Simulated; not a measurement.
HFGeO, SMILES `[OH][Ge][F]` (charge 0, multiplicity 3).

Cartesian coordinates (Å):
SMILES: [F][Ge][OH]
```xyz
4

O     -1.0159     0.1222     0.4096
Ge     0.5915     0.6412    -0.2540
F      1.9430    -0.4291     0.1238
H     -1.5185    -0.3343    -0.2795
```
Charge 0, spin multiplicity 3.

Question: Give the CASSCF energy and the corrected energy for SC-NEVPT2@CASSCF(2e,2o)/cc-pVTZ // B3LYP-D3(BJ)/def2-TZVP.

Answer: 
| Property | Value |
|---|---|
| CASSCF energy | -2250.3291 Ha |
| corrected energy | -2250.9733 Ha |
